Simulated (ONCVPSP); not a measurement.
**Building the ONCV potential for aluminium (Al) (PBE, scalar-relativistic).**

ONCVPSP 4.0.1 input, shortened (lines: element, Z, core and valence counts, functional; n l f; lmax; l rc ep ncon nbas qcut; lloc lpopt rc5 dvloc0; l nproj debl; icmod fcfact rcfact), PBE, scalar-relativistic:

```
  Al 13.00    3    2        4      upf
    1    0    2.00
    2    0    2.00
    2    1    6.00
    3    0    2.00
    3    1    0.50
    2
    0    1.45    0.00    4    8    3.70
    1    1.70    0.00    4    7    5.80
    2    1.40    0.33    3    7    7.70
    2    5    1.40    0.00
    0    2    2.30
    1    2    2.50
    2    0    3.90
    0    0.00    0.00
```

**Question.** Is a potential produced?

**Answer.** No. ONCVPSP 4.0.1 stopped with "optimize: ERROR ps0norm > uunorm, code will stop": the continuity conditions at rc already need more norm inside rc than the all-electron wave has, so norm conservation cannot be met. It happened in the s channel.

Time and hardware: the ONCVPSP run behind this lasted 0.21 s of wall time on one thread (processor not recorded).
